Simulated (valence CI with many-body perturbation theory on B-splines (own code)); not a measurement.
Values are calculated unless marked as measured or tabulated.
## Run record, Rf³¹⁺

The program does CI of the valence electrons with many-body perturbation theory for a frozen closed Dirac-Fock core.

Command, and the settings that its task file holds:

```sh
python run_cv.py task.json out
```

```
atom Rf  Z=104  mass_number=267  rms_radius_fm=5.9532
core [Xe] 4f14
valence 5d6
avg = 1
basis = S
breit = 1
cap = 10000
capref = 1200
cscale = 1
de = 0.0
dress = 0
eps = 2e-08
extrap = 1
h = 0.27
hh = 1
l2 = 3
lcore = 6
maxit = 60
n2 = 5
natural = 1
nlev = 21
nno = [3, 3, 3, 3, 1]
nroot = 26
nsp = [3, 3, 2, 2, 0]
pt2 = 1
qed = 1
rpa = 1
s1 = 1
s2 = 1
s3 = 1
screen = 1
tol = 2e-05
whole = 1
```

**Question.** What became of the run, and why?

**Answer.** It gave no result: the electrons of core and valence do not add up to the charge. The program said: "core and valence hold 74 electrons, the ion has 73".
